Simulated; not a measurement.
Reactions of C6H12 (`C=CCCCC`).

Computed with an electronic-structure code on PBE0-D4/def2-TZVP structures; ΔE is electronic, products minus reactants. CBS: MP2 limit from def2 TZ/QZ plus the TZ coupled-cluster correction, frozen cores. This one scheme is used for every species, atoms too. Double bonds are as drawn, so ΔE can hold a change between cis and trans. Functionals use def2-TZVPP. Open shells (•) are unrestricted, without spin–orbit coupling. Spin–orbit coupling would lower the free atoms: a little for C. def2 core potentials past Kr. Bonds to Te are less sure, by a few kJ/mol each and by 10 to 20 or more in all where they break to atoms, as the def2 sets lack core-valence functions. Each species was taken in one conformer, which may not be the lowest.

| reaction | PBE0-D4 (kJ/mol) | CCSD(T)/CBS(def2) (kJ/mol) |
| --- | --- | --- |
| `C=CCCCC` + `C=CCC` → `C=CCCCCC` + propene | 0 | 0 |
| `C=CCCCC` + `CO[SiH2]N` → `CN[SiH2]OC` + `C=CCCC` | 36 | 40 |
| `C=CCCCC` + H₂Te → `C=CC[TeH]` + propane | -7 | -10 |
| `C=CCCCC` → `C/C=C\CCC` | -10 | -6 |
| `C=CCCCC` → `C/C=C/CCC` | -14 | -10 |
| `C=CCCCC` → `C=CCCC` + `[CH2]` (triplet) | 431 | 435 |
| `C=CCCCC` + `C=CC(=O)O` → `C=CC(=O)OCCCC` + ethylene | 44 | 40 |
| `C=CCCCC` → 6 C• + 12 H• | 7351 | 7291 |
| `C=CCCCC` → `C=CCC(C)C` | -3 | -5 |
| `C=CCCCC` → `C=CC(C)(C)C` | -9 | -14 |

Largest T1 diagnostic: 0.015, for `C=CC(=O)O`.

Wall-clock times of runs on species here (3 to 21 atoms): PBE0-D4/def2-TZVPP single point (18 runs), 0.25 to 15 s each on 2 to 5 threads, plus one NVIDIA H100 GPU for 8 of the runs; PBE0-D4/def2-TZVP vibrational analysis (8 runs), 1.5 s to 1.8 min each on 2 to 4 threads. They ran on AMD EPYC 7R13 or AMD EPYC 9R45 (where recorded). Some hosts and some GPUs were shared with other jobs. The program was a development build.
